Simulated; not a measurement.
A geometry relaxed with PBE-D3(BJ)/def2-TZVP, charge 0, multiplicity 1:

```xyz
7

C      1.7042     0.0295     0.2753
C      0.5091    -0.0120     0.0870
C     -0.9252    -0.0768    -0.1356
F     -1.4427     1.1749    -0.5057
H      2.7614     0.0700     0.4410
H     -1.1605    -0.7888    -0.9440
H     -1.4461    -0.3967     0.7820
```

Task: Write the SMILES and the bond lengths and angles.

Result: `C#CCF`
Bonds (Å): C1–C2 1.211, C1–H5 1.071, C2–C3 1.453, C3–F4 1.404, C3–H6 1.103, C3–H7 1.103. Bond angles (°): C2–C1–H5 179.8, C1–C2–C3 179.4, C2–C3–F4 111.4, C2–C3–H6 110.6, C2–C3–H7 110.6, F4–C3–H6 107.7, F4–C3–H7 107.7, H6–C3–H7 108.8.
